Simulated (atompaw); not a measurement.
**Cutoff test, Lr, PAW (atompaw)**

lawrencium, PAW, made with atompaw 4.2.0.5 (PBE, scalar-relativistic). Core [Rn], reference 5f14 6d0 7s0 7p0 (charge +3). Waves: 7s (bound, empty): rc 3.00 bohr; 7s channel at 0.5 Ry: rc 2.75 bohr; 7p (bound, empty): rc 3.00 bohr; 7p channel at -0.95 Ry: rc 3.00 bohr; 6d (bound, empty): rc 2.10 bohr; 6d channel at 2.85 Ry: rc 2.10 bohr; 5f (bound): rc 1.65 bohr; 5f channel at -2.35 Ry: rc 1.65 bohr. Local part: bessel scheme, radius 2.35 bohr. Core correction: smooth core density matched at 2.10 bohr. Augmentation charge: besselshape compensation charge, radius 2.70 bohr; PAW radius 3.00 bohr; waves and projectors: custom polynom vanderbiltortho.

The pseudo-atom Hamiltonian at the reference potential is diagonalised in spherical Bessel functions j_l(qr) that vanish at 20 bohr, with q² up to the cutoff. All-electron valence levels (Ry): 7s -1.8790, 7p -1.2855, 6d -1.7397, 5f -2.7600.

Q: How do the lowest levels (Ry) of each channel move with the cutoff, and are there ghosts?

A:

| cutoff (Ry) | s #1 | s #2 | p #1 | p #2 | d #1 | f #1 | Σ f·Δε (mRy) |
| --- | --- | --- | --- | --- | --- | --- | --- |
| 8 | -1.8787 | -0.8316 | -3.3403 | -1.2849 | -1.6615 | -0.6981 | 28866.6 |
| 12 | -1.8789 | -0.8317 | -3.5828 | -1.2852 | -1.7281 | -0.7454 | 28204.5 |
| 18 | -1.8790 | -0.8318 | -3.5896 | -1.2855 | -1.7394 | -1.3569 | 19642.8 |
| 25 | -1.8790 | -0.8318 | -3.5922 | -1.2855 | -1.7395 | -2.3759 | 5377.4 |
| 35 | -1.8790 | -0.8318 | -3.5928 | -1.2855 | -1.7397 | -2.7258 | 479.4 |
| 50 | -1.8790 | -0.8318 | -3.5929 | -1.2855 | -1.7397 | -2.7542 | 80.9 |
| 60 | -1.8790 | -0.8318 | -3.5930 | -1.2855 | -1.7397 | -2.7560 | 56.4 |
| 80 | -1.8790 | -0.8318 | -3.5930 | -1.2855 | -1.7397 | -2.7595 | 6.4 |
| 100 | -1.8790 | -0.8318 | -3.5930 | -1.2855 | -1.7397 | -2.7597 | 4.1 |
| 120 | -1.8790 | -0.8318 | -3.5930 | -1.2855 | -1.7397 | -2.7599 | 1.0 |
| 160 | -1.8790 | -0.8318 | -3.5930 | -1.2855 | -1.7397 | -2.7600 | 0.3 |
| 400 | -1.8790 | -0.8318 | -3.5930 | -1.2855 | -1.7397 | -2.7600 | 0.0 |

Result: ghost state, extra bound levels that the all-electron valence spectrum of the same l lacks: p at -48.9 eV (a true bound ghost makes a file unfit for plane-wave use); 10 mRy is reached at 80 Ry and 1 mRy at 120 Ry.

Run time: the atompaw run behind this took 15 s on one thread (processor not recorded).
